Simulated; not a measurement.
Coupled-cluster diagnostics for CuSi₄⁺ (the lowest singlet isomer of a short search).

Geometry of the singlet (PBE-D4/def2-SVP):

Cartesian coordinates in Å:
```
Cu 1.311 0.444 -1.955
Si -0.388 1.532 -0.770
Si -1.172 0.418 1.097
Si 0.549 -0.655 -0.124
Si -0.299 -1.740 1.752
```

Correlated methods freeze 29 core orbitals. The structure comes from a short search, and lower isomers may exist.

(1) Estimate the CCSD(T) correlation energy, the shares of MP2 and (T), T1 and the reference's ⟨S²⟩ for: charge 1, singlet, own geometry in def2-TZVPP; and the rough time on 4 threads of Arm Neoverse V2 on a shared host.

Results:

(1) 
```tsv
state	basis	correlation (eV)	MP2 share (%)	(T) share (%)	T1	⟨S²⟩ (pure)	wall time	remarks
charge 1, singlet, own geometry	def2-TZVPP	-25.742	99.7	6.9	0.026	0.00 (0.00)	65 s	restricted SCF unstable
```
Customary marks for T1 are 0.02 (closed shells), 0.045 (open shells) and about 0.05 (3d metals). T1 exceeds 0.02 in 1 of 1 rows and 0.045 in 0; the higher it lies, the less the single-reference result can be trusted.
